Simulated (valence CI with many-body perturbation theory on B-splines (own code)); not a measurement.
## Pa84+: electric-dipole lines

Level of theory: configuration interaction combined with many-body perturbation theory (CI+MBPT): five valence electrons over a frozen Dirac-Fock core [He], radial functions for each j: 9 s, 9 p, 8 d, 6 f, 3 g, 1 h, with the one-electron correlation potential Σ1 (screened to all orders), the two-electron term Σ2, the three-electron term Σ3, Breit, model QED; selected single and double excitations, second order for the rest (own B-spline code, finite nucleus).

The last digits are not significant, and no measured levels were compared; by estimate large intervals hold to a few tenths of a per cent, small ones and those within an open d or f shell to about a per cent. Among the levels kept, up to 1300 cm⁻¹ of a level comes from second order outside the variational space, and about a tenth of that is noise between levels of different J, which matters for small intervals.

Lines 51 to 100 of 264 in falling wavelength, among levels below 154190 × 10³ cm⁻¹, chosen from the strongest by gf and those to the six lowest levels. Wavelengths and rates use the calculated energies. Electric multipoles are in the length gauge, E1 and E2 with the static RPA response of the core. Weak lines are less certain than strong ones. Lines between different terms over intervals too small for the method are left out, as are lines whose strength nearly cancels. The highest levels of a list are the least certain.

Levels are named by their leading jj configuration (3d3/2^4 stands for four electrons in 3d with j = 3/2), which in mixed levels can hold well under half, so a name can repeat and another be missing. Letters in brackets count levels of one name in rising energy.

| λ vac (nm) | Upper | Lower | A (s⁻¹) | log gf | Branch % |
| --- | --- | --- | --- | --- | --- |
| 0.9994 | (2s 2p1/2^2 2p3/2 3p3/2) J=5/2 [b] | (2s 2p1/2^2 2p3/2 3s) J=3/2 [b] | 1.10e+13 | -0.01 | 1.8 |
| 0.9993 | (2s^2 2p1/2 2p3/2 3d3/2) J=7/2 | (2s^2 2p1/2 2p3/2 3p1/2) J=5/2 | 8.37e+12 | 0.00 | 5.7 |
| 0.9987 | (2s^2 2p1/2 2p3/2 3d3/2) J=3/2 [a] | (2s^2 2p1/2 2p3/2 3p1/2) J=1/2 | 4.65e+12 | -0.56 | 0.4 |
| 0.9986 | (2s 2p1/2^2 2p3/2 3d3/2) J=1/2 [a] | (2s 2p1/2^2 2p3/2 3p1/2) J=3/2 [a] | 8.66e+12 | -0.59 | 2.2 |
| 0.9964 | (2s^2 2p1/2 2p3/2 3p3/2) J=1/2 [a] | (2s^2 2p1/2 2p3/2 3s) J=1/2 | 7.88e+12 | -0.63 | 37.7 |
| 0.9962 | (2s^2 2p1/2 2p3/2 3p3/2) J=3/2 [a] | (2s^2 2p1/2 2p3/2 3s) J=5/2 | 1.36e+12 | -1.09 | 6.3 |
| 0.9956 | (2s 2p1/2^2 2p3/2 3d3/2) J=1/2 [b] | (2s 2p1/2^2 2p3/2 3p1/2) J=1/2 | 7.46e+12 | -0.65 | 0.9 |
| 0.9927 | (2s^2 2p1/2 2p3/2 3p3/2) J=7/2 | (2s^2 2p1/2 2p3/2 3s) J=5/2 | 1.24e+13 | 0.17 | 57.4 |
| 0.9924 | (2s^2 2p1/2 2p3/2 3p3/2) J=3/2 [a] | (2s^2 2p1/2 2p3/2 3s) J=1/2 | 3.20e+12 | -0.72 | 14.8 |
| 0.9917 | (2s^2 2p1/2 2p3/2 3d5/2) J=7/2 [b] | (2s 2p1/2^2 2p3/2 3s) J=5/2 | 3.32e+12 | -0.41 | 0.1 |
| 0.9906 | (2s^2 2p1/2 2p3/2 3d3/2) J=1/2 [a] | (2s^2 2p1/2 2p3/2 3p1/2) J=1/2 | 7.61e+12 | -0.65 | 1.0 |
| 0.9896 | (2s^2 2p1/2 2p3/2 3p3/2) J=5/2 [a] | (2s^2 2p1/2 2p3/2 3s) J=3/2 [a] | 1.23e+13 | 0.03 | 64.7 |
| 0.9878 | (2s 2p1/2^2 2p3/2 3p3/2) J=5/2 [a] | (2s 2p1/2^2 2p3/2 3s) J=3/2 [a] | 4.85e+12 | -0.37 | 0.6 |
| 0.9849 | (2s^2 2p1/2 2p3/2 3d3/2) J=5/2 [b] | (2s^2 2p1/2 2p3/2 3p1/2) J=5/2 | 2.86e+12 | -0.60 | 0.1 |
| 0.9837 | (2s 2p1/2^2 2p3/2 3p3/2) J=1/2 [a] | (2s 2p1/2^2 2p3/2 3s) J=3/2 [a] | 1.06e+13 | -0.51 | 1.0 |
| 0.9833 | (2s 2p1/2^2 2p3/2 3p3/2) J=7/2 | (2s 2p1/2^2 2p3/2 3s) J=5/2 | 8.29e+12 | -0.02 | 0.6 |
| 0.9819 | (2s^2 2p1/2 2p3/2 3p3/2) J=3/2 [a] | (2s^2 2p1/2 2p3/2 3s) J=3/2 [a] | 1.49e+12 | -1.06 | 6.9 |
| 0.9801 | (2s^2 2p1/2 2p3/2 3d3/2) J=3/2 [b] | (2s^2 2p1/2 2p3/2 3p1/2) J=5/2 | 1.88e+12 | -0.96 | 0.0 |
| 0.9800 | (2s 2p1/2^2 2p3/2 3p3/2) J=3/2 [b] | (2s 2p1/2^2 2p3/2 3s) J=3/2 [b] | 5.73e+12 | -0.48 | 1.1 |
| 0.9782 | (2s^2 2p1/2^2 3p3/2) J=3/2 | (2s^2 2p1/2^2 3s) J=1/2 | 1.31e+13 | -0.13 | 71.4 |
| 0.9762 | (2s^2 2p1/2 2p3/2 3p3/2) J=3/2 [b] | (2s^2 2p1/2 2p3/2 3s) J=3/2 [b] | 3.70e+12 | -0.67 | 21.3 |
| 0.9736 | (2s 2p1/2^2 2p3/2 3p3/2) J=3/2 [a] | (2s 2p1/2^2 2p3/2 3s) J=5/2 | 1.83e+12 | -0.98 | 0.1 |
| 0.9715 | (2s^2 2p1/2 2p3/2 3d3/2) J=3/2 [b] | (2s^2 2p1/2 2p3/2 3p1/2) J=3/2 [a] | 1.43e+12 | -1.09 | 0.0 |
| 0.9698 | (2s^2 2p1/2 2p3/2 3p3/2) J=5/2 [b] | (2s^2 2p1/2 2p3/2 3s) J=3/2 [b] | 6.58e+12 | -0.25 | 31.5 |
| 0.9694 | (2s 2p1/2^2 2p3/2 3p3/2) J=3/2 [b] | (2s 2p1/2^2 2p3/2 3s) J=1/2 | 7.36e+12 | -0.38 | 1.4 |
| 0.9686 | (2s^2 2p1/2 2p3/2 3p3/2) J=3/2 [b] | (2s^2 2p1/2 2p3/2 3s) J=5/2 | 1.31e+12 | -1.13 | 7.6 |
| 0.9654 | (2s 2p1/2^2 2p3/2 3p3/2) J=1/2 [b] | (2s 2p1/2^2 2p3/2 3s) J=1/2 | 1.05e+13 | -0.53 | 5.6 |
| 0.9651 | (2s^2 2p1/2 2p3/2 3p3/2) J=3/2 [b] | (2s^2 2p1/2 2p3/2 3s) J=1/2 | 4.22e+12 | -0.63 | 24.3 |
| 0.9623 | (2s^2 2p1/2 2p3/2 3p3/2) J=5/2 [b] | (2s^2 2p1/2 2p3/2 3s) J=5/2 | 6.85e+12 | -0.24 | 32.8 |
| 0.9611 | (2s^2 2p1/2 2p3/2 3d3/2) J=1/2 [b] | (2s^2 2p1/2 2p3/2 3p1/2) J=3/2 [a] | 2.56e+12 | -1.15 | 0.1 |
| 0.9574 | (2s 2p1/2^2 2p3/2 3p3/2) J=5/2 [a] | (2s 2p1/2^2 2p3/2 3s) J=5/2 | 6.98e+12 | -0.24 | 0.9 |
| 0.9551 | (2s^2 2p1/2 2p3/2 3p3/2) J=3/2 [b] | (2s^2 2p1/2 2p3/2 3s) J=3/2 [a] | 4.69e+12 | -0.59 | 27.0 |
| 0.9454 | (2s^2 2p1/2 2p3/2 3p3/2) J=1/2 [b] | (2s^2 2p1/2 2p3/2 3s) J=3/2 [b] | 1.13e+13 | -0.52 | 39.2 |
| 0.9350 | (2s^2 2p1/2 2p3/2 3p3/2) J=1/2 [b] | (2s^2 2p1/2 2p3/2 3s) J=1/2 | 3.68e+12 | -1.02 | 12.8 |
| 0.9225 | (2s 2p1/2^2 2p3/2 3p3/2) J=5/2 [b] | (2s 2p1/2^2 2p3/2 3s) J=3/2 [a] | 1.37e+12 | -0.98 | 0.2 |
| 0.3859 | (2s^2 2p3/2^3) J=3/2 | (2s 2p1/2^2 2p3/2^2) J=1/2 | 1.04e+11 | -3.03 | 7.5 |
| 0.3693 | (2s^2 2p3/2^3) J=3/2 | (2s 2p1/2^2 2p3/2^2) J=5/2 | 1.21e+11 | -3.00 | 8.7 |
| 0.2974 | (2s 2p1/2 2p3/2^3) J=3/2 [a] | (2s^2 2p1/2 2p3/2^2) J=1/2 | 6.32e+11 | -2.47 | 0.8 |
| 0.2934 | (2s 2p1/2^2 2p3/2^2) J=5/2 | (2s^2 2p1/2^2 2p3/2) J=3/2 | 2.52e+13 | -0.71 | 99.7 |
| 0.2920 | (2s 2p1/2 2p3/2^3) J=3/2 [a] | (2s^2 2p1/2 2p3/2^2) J=5/2 | 2.62e+12 | -1.87 | 3.2 |
| 0.2906 | (2s 2p1/2 2p3/2^3) J=3/2 [a] | (2s^2 2p1/2 2p3/2^2) J=3/2 | 7.76e+13 | -0.41 | 95.3 |
| 0.2890 | (2s 2p1/2 2p3/2^3) J=5/2 | (2s^2 2p1/2 2p3/2^2) J=5/2 | 7.54e+13 | -0.25 | 93.3 |
| 0.2876 | (2s 2p1/2 2p3/2^3) J=5/2 | (2s^2 2p1/2 2p3/2^2) J=3/2 | 5.08e+12 | -1.42 | 6.3 |
| 0.2876 | (2s 2p1/2 2p3/2^3) J=1/2 | (2s^2 2p1/2 2p3/2^2) J=1/2 | 5.39e+13 | -0.87 | 27.3 |
| 0.2873 | (2s 2p1/2 2p3/2^3) J=3/2 [b] | (2s^2 2p1/2 2p3/2^2) J=1/2 | 5.09e+13 | -0.60 | 26.1 |
| 0.2871 | (2p1/2^2 2p3/2^3) J=3/2 | (2s 2p1/2^2 2p3/2^2) J=3/2 | 1.60e+14 | -0.10 | 66.0 |
| 0.2871 | (2p1/2^2 2p3/2^3) J=3/2 | (2s 2p1/2^2 2p3/2^2) J=1/2 | 3.83e+13 | -0.72 | 15.8 |
| 0.2870 | (2s 2p1/2^2 2p3/2 3p3/2) J=5/2 [b] | (2s^2 2p1/2^2 3p3/2) J=3/2 | 1.03e+14 | -0.12 | 16.8 |
| 0.2870 | (2p1/2 2p3/2^4) J=1/2 | (2s 2p1/2 2p3/2^3) J=3/2 [b] | 2.16e+14 | -0.27 | 66.4 |
| 0.2868 | (2p1/2 2p3/2^4) J=1/2 | (2s 2p1/2 2p3/2^3) J=1/2 | 1.05e+14 | -0.59 | 32.3 |

Timing: the calculation behind this took 2.8 min (wall time) on one thread of Arm Neoverse V1. The host was shared with other jobs.
